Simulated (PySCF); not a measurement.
## Ionisation energy of Es⁹³⁺ by level of theory

Es⁹³⁺ [He] 2s2 2p2 (3P) → Es⁹⁴⁺ [He] 2s2 2p1 (2P), as a difference of total energies. All numbers are calculated (PySCF 2.14, the spin-free X2C one-electron Hamiltonian (Gaussian nucleus), in an uncontracted even-tempered set (18 s from 87 bohr⁻², ratio 2.2; 13 p from 110 bohr⁻², ratio 2.2; 5 d from 410 bohr⁻², ratio 2.4; 5 f from 620 bohr⁻², ratio 2.4; 4 g from 930 bohr⁻², ratio 2.4)). Correlated levels: nothing frozen; virtual orbitals above 40 to 60 times the deepest correlated orbital energy dropped. The calculations carry no spin-orbit coupling.

```json
{"method": "UHF", "ionisation energy (eV)": "33358.9"}
{"method": "LDA", "ionisation energy (eV)": "33345.9"}
{"method": "PBE", "ionisation energy (eV)": "33355.8"}
{"method": "PBE0", "ionisation energy (eV)": "33356.8"}
{"method": "r2SCAN", "ionisation energy (eV)": "33365.5"}
{"method": "BP86", "ionisation energy (eV)": "33359.2"}
{"method": "B97-3", "ionisation energy (eV)": "33354.5"}
```

Task: Estimate what SCS-MP2 (all electrons) gives.

Result: 33359.2 eV, closest to BP86 among the rows shown.

Task: Estimate what MP2 (all electrons) gives.

Result: 33359.5 eV, closest to BP86 among the rows shown.

Spin-orbit coupling is strong in these open shells (close to jj coupling). The scalar numbers leave it out and a first-order estimate fails, so it can dominate the gap to the real levels.

For this ion Breit and QED terms and the two-electron picture change, all absent here, outweigh the differences among the correlated methods.

For comparison: 37400 ± 400 eV (theoretical estimate listed by NIST; NIST Atomic Spectra Database, ionization energies).
